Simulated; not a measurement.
Task: All-electron atom: Am88+ in [He] 2s2 2p3. Method: scalar-relativistic Kohn-Sham, LB94 model potential, spin-polarised, spherical densities, finite nucleus; open shells are filled with parallel spins first (spin-orbit coupling, left out, can overturn this in heavy ions); Fermi nuclear charge, rms radius 5.9048 fm; computed with a radial shooting solver on a logarithmic mesh with Libxc functionals. Some entries of the table are withheld. Estimate them.

orbital,occ.,eigenvalue (eV),<1/r> (bohr^-1)
1s down,1,-136867.1,130.3
1s up,1,-136847.7,130.3
2s up,1,-33857.47,(1)
2s down,1,-33735.57,(2)
2p up,3,-29703.44,(3)
2p down,0,-29586.56,(4)
3s up,0,-14208.63,12.81
3s down,0,-14167.66,12.78
3p up,0,-12997.58,(5)
3p down,0,-12960.05,(6)

Result: 
(1) 2s up <1/r> (bohr^-1): 31.50
(2) 2s down <1/r> (bohr^-1): 31.47
(3) 2p up <1/r> (bohr^-1): 25.89
(4) 2p down <1/r> (bohr^-1): 25.89
(5) 3p up <1/r> (bohr^-1): 11.20
(6) 3p down <1/r> (bohr^-1): 11.18

The run behind this took 0.11 s (wall time) on one thread (processor not recorded).
